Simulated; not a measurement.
Results of a calculation; reference values are marked as such.
The erbium ion Er18+, configuration [Ar] 3d10 4s2 4p5.5 4d10 4f4 5p0.5 (fractional occupations, a model configuration).

Level of theory: Dirac Kohn-Sham, BLYP, spin-unpolarised, spherical densities, point nucleus; open shells are shared between the two j in proportion to 2j + 1 (a radial shooting solver on a logarithmic mesh with Libxc functionals).

Energy parts (eV):
part                      energy
total                 -353152.26
kinetic                390199.40
electron-nucleus      -850340.23
Hartree                114133.00
exchange-correlation    -7144.43

Orbitals (lengths in bohr, moments of r in powers of bohr; r(max) is where P^2 peaks):
orbital      occ.  eigenvalue (eV)  <1/r>   r(max)      <r>  small-component weight
1s1/2           2        -57781.10  77.59  0.01285  0.02037                6.48e-02
2s1/2           2        -10087.85  18.66  0.07341  0.08589                1.45e-02
2p1/2           2        -9630.059  18.63  0.05511  0.07147                1.45e-02
2p3/2           4        -8712.869  16.15  0.06134  0.07875                1.33e-02
3s1/2           2        -2622.207  6.833   0.2074   0.2247                4.67e-03
3p1/2           2        -2421.641  6.748   0.1950   0.2144                4.61e-03
3p3/2           4        -2228.636  6.117   0.2079   0.2280                4.28e-03
3d3/2           4        -1885.760  5.999   0.1642   0.2010                4.15e-03
3d5/2           6        -1843.620  5.846   0.1678   0.2052                4.06e-03
4s1/2           2        -866.6056  2.950   0.4683   0.4940                1.60e-03
4p1/2     1.83333        -785.2300  2.855   0.4691   0.4991                1.53e-03
4p3/2     3.66667        -737.8231  2.647   0.4945   0.5256                1.42e-03
4d3/2           4        -602.7930  2.474   0.4910   0.5360                1.27e-03
4d5/2           6        -593.5454  2.425   0.4987   0.5442                1.24e-03
4f5/2     1.71429        -426.9115  2.143   0.4513   0.5543                9.89e-04
4f7/2     2.28571        -424.9883  2.127   0.4544   0.5579                9.79e-04
5p1/2    0.166667        -367.4983  1.379   0.9837    1.006                5.64e-04
5p3/2    0.333333        -353.4592  1.309    1.027    1.046                5.35e-04

The highest occupied level is 5p3/2 at -353.46 eV. The density falls to 0.001 e/bohr^3 at r = 1.83 bohr.

The run behind this took 0.13 s of wall time on one thread (processor not recorded).
